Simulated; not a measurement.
Values are calculated unless marked as measured or tabulated.
Question: All-electron atom: Fm I in [Rn] 5f11.5 6d0.5 7s2 (fractional occupations, a model configuration). Code: a radial shooting solver on a logarithmic mesh with Libxc functionals. Model: Dirac Kohn-Sham, BLYP, spin-unpolarised, spherical densities, point nucleus; open shells fill j = l - 1/2 first. Some entries of the table are withheld. Estimate them.

orbital  occ.  eigenvalue (Ry)  <r> (bohr)
1s1/2       2        -10479.46     0.01196
2s1/2       2        -2021.950     0.04936
2p1/2       2        -1953.532     0.03948
2p3/2       4        -1522.998     0.05089
3s1/2       2        -523.5053      0.1292
3p1/2       2        -492.6516      0.1208
3p3/2       4        -391.2758      0.1412
3d3/2       4        -344.5727      0.1211
3d5/2       6        -325.1368      0.1270
4s1/2       2        -139.6094      0.2788
4p1/2       2        -125.4245         (1)
4p3/2       4        -97.90282         (2)
4d3/2       4              (3)      0.3084
4d5/2       6              (4)      0.3195
4f5/2       6        -42.32546      0.3023
4f7/2       8        -40.97170      0.3076
5s1/2       2              (5)      0.5666
5p1/2       2              (6)      0.5839
5p3/2       4              (7)      0.6656
5d3/2       4        -10.77667      0.7276
5d5/2       6         -9.72311      0.7554
6s1/2       2         -4.51619       1.249
6p1/2       2         -2.78544         (8)
6p3/2       4         -1.68760         (9)
5f5/2       6         -0.57475       1.085
5f7/2     5.5         -0.42768       1.129
7s1/2       2         -0.32220       3.726
6d3/2     0.5         -0.09088       3.383
6d5/2       0         -0.05559       3.930

Answer: 
(1) 4p1/2 <r> (bohr): 0.2759
(2) 4p3/2 <r> (bohr): 0.3148
(3) 4d3/2 eigenvalue (Ry): -76.02850
(4) 4d5/2 eigenvalue (Ry): -71.15418
(5) 5s1/2 eigenvalue (Ry): -32.14081
(6) 5p1/2 eigenvalue (Ry): -26.31216
(7) 5p3/2 eigenvalue (Ry): -19.17505
(8) 6p1/2 <r> (bohr): 1.394
(9) 6p3/2 <r> (bohr): 1.682

Time and hardware: the run behind this took 0.29 s of wall time on one thread (processor not recorded).
